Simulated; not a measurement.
A geometry optimisation was started from the structure below. B2H2, start arrangement: trans-bent.

```xyz
4

B      0.0000     0.0000    -0.8400
B      0.0000     0.0000     0.8400
H     -1.0005     0.0000    -1.4150
H      1.0005     0.0000     1.4150
```
Charge 0, spin multiplicity 1.

Calculation: PBE/6-31G, restricted as run.

After 7 energy evaluations the energy has fallen by 88.2 kJ/mol and the network of the start is kept, and the end is a linear chain H–B–B–H, SMILES B=B. The end point (D∞h): minimum.

Final geometry:
```xyz
4

B     -0.3832     0.0000    -0.6695
B      0.3832     0.0000     0.6695
H     -0.9733     0.0000    -1.6988
H      0.9733     0.0000     1.6988
```

This linear structure has bending modes that are not degenerate, as happens for one component of a Π or Δ state; one real determinant describes such a state only in part, and the triplet of the same configuration is expected lower. The multiplicity was held at 1; other spin states were not compared, and one may lie lower. Bonds are judged by distance (1.2 times the sum of covalent radii, 1.32 for bridging hydrogen, 1.5 where pieces are held stiffly; atoms across a flat four-ring of two O, N, S or halogen bridges, and doubly bridged s-block atoms, are not joined).
